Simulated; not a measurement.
Values are calculated unless marked as measured or tabulated.
Species: Hf5+. Configuration: [Kr] 4d10 4f13 5s2 5p4 5d2 (not the ground configuration).

Level of theory: scalar-relativistic Kohn-Sham, BP86, spin-polarised, spherical densities, finite nucleus; open shells are filled with parallel spins first (spin-orbit coupling, left out, can overturn this in heavy ions); Fermi nuclear charge, rms radius 5.347 fm (a radial shooting solver on a logarithmic mesh with Libxc functionals).

Energy parts (eV):
part                       energy
total                  -410071.46
kinetic                 449180.89
electron-nucleus      -1006730.13
Hartree                 155833.65
exchange-correlation     -8355.86

Orbitals (lengths in bohr, moments of r in powers of bohr; <r^-3> diverges for s and p1/2):
orbital  occ.  eigenvalue (eV)  <r^-3>      <r^2>       <r^4>   <1/r>
1s up       1        -65347.22       -  0.0004951   6.622e-07   83.79
1s down     1        -65347.02       -  0.0004951   6.622e-07   83.79
2s up       1        -11236.48       -   0.007641   0.0001007   19.57
2s down     1        -11236.23       -   0.007641   0.0001007   19.57
2p up       3        -9877.650   17790   0.006283  0.00007813   17.85
2p down     3        -9877.364   17790   0.006283  0.00007813   17.85
3s up       1        -2617.229       -    0.04978    0.003732   7.238
3s down     1        -2616.544       -    0.04976    0.003730   7.239
3p up       3        -2211.077    3923    0.05041    0.003987   6.712
3p down     3        -2210.363    3924    0.05039    0.003984   6.713
3d up       5        -1729.481   509.9    0.04188    0.003094   6.349
3d down     5        -1728.848   510.0    0.04186    0.003092   6.350
4s up       1        -585.5890       -     0.2469     0.08854   3.071
4s down     1        -584.1996       -     0.2469     0.08848   3.070
4p up       3        -452.0809   903.5     0.2807      0.1176   2.798
4p down     3        -450.7087   903.0     0.2805      0.1173   2.797
4d up       5        -279.3371   99.96     0.3293      0.1754   2.485
4d down     5        -277.8930   100.0     0.3284      0.1739   2.486
5s up       1        -133.5499       -      1.340       2.585   1.218
5s down     1        -129.8546       -      1.330       2.558   1.226
5p up       3         -99.5409   141.1      1.744       4.461   1.050
5p down     1         -95.5524   142.9      1.745       4.501   1.054
4f up       7         -88.3023   16.42     0.5129      0.5975   1.977
4f down     6         -86.4336   16.62     0.5010      0.5658   1.990
5d up       2         -58.2852   10.61      2.916       12.98  0.7962
5d down     0         -54.4788   10.27      3.034       14.32  0.7842

The highest occupied level is 5d up at -58.285 eV. The density falls to 0.001 e/bohr^3 at r = 3.03 bohr. Summed over all electrons, <r^2> = 28.42 bohr^2, which gives a Langevin (diamagnetic) susceptibility term of -22.5 x 10^-6 cm^3/mol.

Cost: the run behind this took 0.25 s of wall time on one thread (processor not recorded).
